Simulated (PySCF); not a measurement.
Removing the step error of a finite difference

System: C3H12AlNO, singlet, geometry from GFN2-xTB (such geometries of metal compounds can be far from the true shape), atoms displaced at random by about 0.03 Å a coordinate. Level: HF/STO-3G, gradient (PySCF). Sums are taken with unrounded values, so a last digit can differ.

Central differences of the energy along y of atom 7 gave a gradient component of 0.066708 Eh/bohr at step 0.05 and 0.067945 Eh/bohr at step 0.2 (atomic units).

**Question.** Extrapolate to zero step.

**Answer.** The leading error of a symmetric difference goes as h², so A(h) = A0 + c h². Then c = (0.067945 - (0.066708))/(0.2² - 0.05²) = 0.0330 (atomic units) and A0 = 0.066708 - c × 0.05² = 0.066625 Eh/bohr. The analytic value from the same program and level is 0.066627 Eh/bohr: the smaller step missed it by 0.000081, the extrapolation by -0.000001.
